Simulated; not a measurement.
Q: These are the eigenvalues of the occupied orbitals of an atom or ion with whole-number occupations (eV). Method: Dirac Kohn-Sham, LB94 model potential, spin-unpolarised, spherical densities, finite nucleus; Fermi nuclear charge, rms radius of each element as measured or else 0.836 A^(1/3) + 0.57 fm; computed with a radial shooting solver on a logarithmic mesh with Libxc functionals.

1s1/2: -151009.1
2s1/2: -30285.08
2p1/2: -29419.42
2p3/2: -22885.92
3s1/2: -8685.538
3p1/2: -8273.516
3p3/2: -6724.856
3d3/2: -6071.545
3d5/2: -5778.072
4s1/2: -3091.647
4p1/2: -2897.226
4p3/2: -2467.477
4d3/2: -2158.534
4d5/2: -2082.117
4f5/2: -1677.850
4f7/2: -1655.744
5s1/2: -1450.385
5p1/2: -1364.245
5p3/2: -1225.308

Which element is it, and in what charge state? The configuration may be excited. Open shells, if any, fill j = l - 1/2 first.

A: Z = 102, nobelium, charge +34: No34+ in [Xe] 4f14. The list shows which subshells hold electrons but not how many an open one holds; the 1s level, -5549.5 hartree, gives Z - s = 105.4 by -(Z - s)^2/2, which with screening and relativity narrows Z to a few neighbours, and the depths of the outer levels then fix element, charge and occupations together.

Time and hardware: the calculation behind this took 0.15 s of wall time on one thread (processor not recorded).
